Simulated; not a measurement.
`[CH3][Al-]([CH3])([Cl])[AsH3+]`, relaxed with RKS PBE-D4/def2-SVP in the Gaussian-basis code of the program from a rough embedded geometry. The force threshold is 0.03 eV/Å; the program also tests the step.

Total charge 0; spin multiplicity 1.

Start:

```xyz
14

C     1.860    0.299    0.314
Al   -0.071    0.538    0.165
C    -0.547    0.608   -1.737
Cl   -0.784    2.410    1.101
As   -1.180   -1.370    1.232
H     2.226   -0.574   -0.167
H     2.379    1.213   -0.169
H     2.142    0.329    1.383
H    -1.641    0.700   -1.900
H    -0.225   -0.350   -2.276
H    -0.046    1.456   -2.257
H    -0.073   -2.323    1.773
H    -1.980   -2.090    0.172
H    -2.060   -0.848    2.366
```

(1) By how much does the energy fall, and how many steps does the optimiser take? (Best estimate.)

(2) Which bonds change most? (An estimate is asked.)

(3) Give the relaxed structure. (Estimate.)

## Answers

(1) The program gave: 0.91 eV, in 7 steps.

(2) Computed: Al2–As5 from 2.451 to 2.721 Å; C1–H6 from 1.062 to 1.111 Å; Al2–Cl4 from 2.211 to 2.164 Å; C1–H7 from 1.156 to 1.112 Å.

(3) The calculation gave: 
```xyz
14

C     1.994    0.386    0.392
Al    0.129    0.825   -0.062
C    -0.629    0.626   -1.869
Cl   -0.822    2.308    1.195
As   -1.102   -1.280    1.145
H     2.327   -0.572   -0.062
H     2.673    1.178    0.005
H     2.166    0.327    1.487
H    -1.738    0.685   -1.877
H    -0.330   -0.329   -2.352
H    -0.261    1.446   -2.525
H    -0.315   -2.410    1.808
H    -2.070   -2.189    0.388
H    -2.023   -1.000    2.328
```
